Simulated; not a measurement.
Consider the ligand exchange at the Si–C bond: `FC[SiH2][SiH3]` + `BN[SiH2]Cl` → `BN([SiH2][SiH3])[SiH2]Cl` + `CF`.

Program: an electronic-structure code. Geometries: PBE0-D4/def2-TZVP. ΔE: electronic, gas phase. CCSD(T)/CBS adds triple-zeta CCSD(T) − MP2 to the extrapolated MP2 energy (def2 sets, frozen cores). This one scheme is used for every species. DFT in def2-TZVPP. B3LYP here is the variant with VWN-RPA as its local correlation; programs differ in this. One conformer a species, not always the lowest.

| level | ΔE (kJ/mol) | difference from CCSD(T)/CBS |
| --- | --- | --- |
| r2SCAN-D4 | -54.8 | 7.9 |
| PBE0-D4 | -55.9 | 6.8 |
| B3LYP | -45.0 | 17.7 |
| SCS-MP2/def2-TZVPP | -66.3 | -3.6 |
| CCSD/def2-TZVPP | -61.3 | 1.4 |
| HF/def2-QZVPP | -58.8 | 3.9 |
| MP2/def2-QZVPP | -69.0 | -6.3 |
| SCS-MP2/def2-QZVPP | -66.5 | -3.8 |
| MP2/CBS(def2) | -68.6 | -5.9 |
| CCSD/CBS(def2) | -61.3 | 1.4 |
| CCSD(T)/CBS | -62.7 | 0 |

Largest T1 diagnostic among the species: 0.012.

From PBE to PBE0 (25 % exact exchange), in def2-TZVPP and without D4, ΔE moves by −6.0 kJ/mol. The D4 term adds −15.8 kJ/mol with B3LYP and −9.2 kJ/mol with PBE0; it sums over pairs of atoms, weighted by their polarisabilities, and B3LYP, whose exchange is more repulsive, gets the larger term. In def2-TZVPP, CCSD(T) changes the Hartree–Fock value by −5.1 kJ/mol (the triples alone add −1.4 kJ/mol) and MP2 changes it by −11.0 kJ/mol.

CCSD(T)/CBS has its own doubt, a few kJ/mol and more with outer-core shells, so smaller differences from it don't rank the levels.

Wall-clock times of runs on species here (5 to 15 atoms): PBE0-D4/def2-TZVPP single point (4 runs), 0.55 to 6.5 s each on 2 to 4 threads, plus one NVIDIA H100 GPU for one of the runs; PBE0-D4/def2-TZVP vibrational analysis (2 runs), 7.5 to 60 s each on 2 threads. They ran on AMD EPYC 7R13 or Arm Neoverse V2 (where recorded). Some hosts and some GPUs were shared, and the program was a development build.
